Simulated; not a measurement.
Spin states of [Ga(Me)Cl]+ ([CH3][Ga+][Cl]). Each multiplicity (1, 3) was relaxed separately from this start (or a copy with other small noise):

```xyz
6

Ga     0.1631    -0.9266     0.7763
C     -0.1254     0.6469    -0.5540
H     -0.9622     1.2967    -0.2117
H     -0.2943     0.2267    -1.5420
H      0.8183     1.2664    -0.5683
Cl     0.4006    -2.5101     2.0998
```

Charge 1. Energies are electronic, without zero-point terms. Only these multiplicities were tried. The multiplicity alone is fixed; the spatial state is the one that the search reached.

**Question.** What spin state does PBE0/def2-TZVP (unrestricted) prefer here?

**Answer.** Singlet < triplet. The singlet lies lowest; the triplet follows 71.1 kcal/mol above it.

```tsv
state	ΔE (kcal/mol)	<S²>	point group	bonding	Hessian
singlet	0.0	0.00	C3v	same bonds, linear	minimum
triplet	71.1	2.01	Cs	same bonds, bent, 92°	minimum
```

- singlet: distances Ga1–C2 1.910 Å, Ga1–Cl6 2.038 Å; angles at Ga1 180°.
- triplet: distances Ga1–C2 2.326 Å, Ga1–Cl6 2.128 Å; angles at Ga1 92°.
